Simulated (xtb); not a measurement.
xtb input (GFN1-xTB):

```bash
xtb mol.xyz --gfn 1 --sp --chrg 0 --uhf 1
```
mol.xyz:
```
12

C     -2.33644562    -0.14940499     0.02358706
C     -0.94417253     0.32471425    -0.17080488
C      0.10409051    -0.69663651     0.25708875
C      1.52724300    -0.23258993     0.11755027
O      1.86415128     0.85251551    -0.27996505
H     -3.15541657     0.30913564    -0.51243491
H     -2.57959490    -0.86001202     0.80274531
H     -0.76904890     1.25468609     0.39141814
H     -0.77619698     0.60505425    -1.21473956
H     -0.03562917    -0.99364503     1.30479096
H      0.00756673    -1.62907340    -0.31297138
H      2.29081734    -0.98276636     0.41638456
```

End of the output:

```
         :::::::::::::::::::::::::::::::::::::::::::::::::::::
         ::                     SUMMARY                     ::
         :::::::::::::::::::::::::::::::::::::::::::::::::::::
         :: total energy             -16.823889231927 Eh    ::
         :: gradient norm              0.021319316278 Eh/a0 ::
         :: HOMO-LUMO gap              1.617010356005 eV    ::
         ::.................................................::
         :: SCC energy               -17.018333249798 Eh    ::
         :: -> electrostatic           0.047384950556 Eh    ::
         :: repulsion energy           0.198017736170 Eh    ::
         :: dispersion energy         -0.003573718299 Eh    ::
         :: halogen bond corr.         0.000000000000 Eh    ::
         :: add. restraining           0.000000000000 Eh    ::
         :: total charge               0.000000000000 e     ::
         :::::::::::::::::::::::::::::::::::::::::::::::::::::

           -------------------------------------------------
          |                Property Printout                |
           -------------------------------------------------

    * Orbital Energies and Occupations

         #    Occupation            Energy/Eh            Energy/eV
      -------------------------------------------------------------
         1        2.0000           -0.7989945             -21.7417
       ...           ...                  ...                  ...
         3        2.0000           -0.6596544             -17.9501
         4        2.0000           -0.6337641             -17.2456
         5        2.0000           -0.6154367             -16.7469
         6        2.0000           -0.5996476             -16.3172
         7        2.0000           -0.5983518             -16.2820
         8        2.0000           -0.5693399             -15.4925
         9        2.0000           -0.5589017             -15.2085
        10        2.0000           -0.5335126             -14.5176
        11        2.0000           -0.5168373             -14.0639
        12        2.0000           -0.5084556             -13.8358
        13        2.0000           -0.4933712             -13.4253
        14        2.0000           -0.4519860             -12.2992
        15        1.0000           -0.3531281              -9.6091 (HOMO)
        16                         -0.2937040              -7.9921 (LUMO)
        17                         -0.1410996              -3.8395
Note: The following floating-point exceptions are signalling: IEEE_DENORMAL
normal termination of xtb
        18                         -0.1196517              -3.2559
        19                         -0.1095769              -2.9817
        20                         -0.1068043              -2.9063
        21                         -0.0950451              -2.5863
        22                         -0.0618489              -1.6830
        23                         -0.0550536              -1.4981
        24                          0.0606554               1.6505
        25                          0.0975781               2.6552
        26                          0.1757372               4.7821
       ...                                ...                  ...
        34                          0.6736853              18.3319
      -------------------------------------------------------------
                  HL-Gap            0.0594240 Eh            1.6170 eV
             Fermi-level           -0.3629866 Eh           -9.8774 eV

  Mulliken/CM5 charges         n(s)   n(p)   n(d)
     1C    -0.11485 -0.22111   1.068  3.046  0.000
     2C    -0.01556 -0.12094   1.020  2.995  0.000
     3C    -0.08513 -0.18791   1.042  3.043  0.000
     4C     0.39187  0.37440   1.051  2.557  0.000
     5O    -0.46990 -0.52745   1.728  4.742  0.000
     6H     0.03852  0.09032   0.961  0.000  0.000
     7H     0.03151  0.08381   0.968  0.000  0.000
     8H     0.05809  0.11454   0.942  0.000  0.000
     9H     0.04643  0.10326   0.954  0.000  0.000
    10H     0.05218  0.10778   0.948  0.000  0.000
    11H     0.05132  0.10689   0.949  0.000  0.000
    12H     0.01551  0.07641   0.984  0.000  0.000

Wiberg/Mayer (AO) data.
largest (>0.10) Wiberg bond orders for each atom

 ---------------------------------------------------------------------------
     #   Z sym  total        # sym  WBO       # sym  WBO       # sym  WBO
 ---------------------------------------------------------------------------
     1   6 C    3.184 --     2 C    1.099     7 H    0.988     6 H    0.986
     2   6 C    3.996 --     1 C    1.099     3 C    0.997     9 H    0.960
                             8 H    0.927
     3   6 C    3.995 --     4 C    1.006     2 C    0.997    11 H    0.951
                            10 H    0.949
     4   6 C    3.847 --     5 O    1.853     3 C    1.006    12 H    0.942
     5   8 O    2.014 --     4 C    1.853
     6   1 H    1.003 --     1 C    0.986
     7   1 H    1.003 --     1 C    0.988
     8   1 H    1.007 --     2 C    0.927
     9   1 H    1.009 --     2 C    0.960
    10   1 H    1.005 --     3 C    0.949
    11   1 H    1.007 --     3 C    0.951
    12   1 H    1.010 --     4 C    0.942
 ---------------------------------------------------------------------------

Topologies differ in total number of bonds
Writing topology from bond orders to xtbtopo.mol

 dipole moment from electron density (au)
     X       Y       Z
  -0.4596  -1.1675   0.4828  total (Debye):    3.417

           -------------------------------------------------
          | TOTAL ENERGY              -16.823889231927 Eh   |
          | GRADIENT NORM               0.021319316278 Eh/α |
          | HOMO-LUMO GAP               1.617010356005 eV   |
           -------------------------------------------------

------------------------------------------------------------------------
------------------------------------------------------------------------
 total:
 SCF:
```
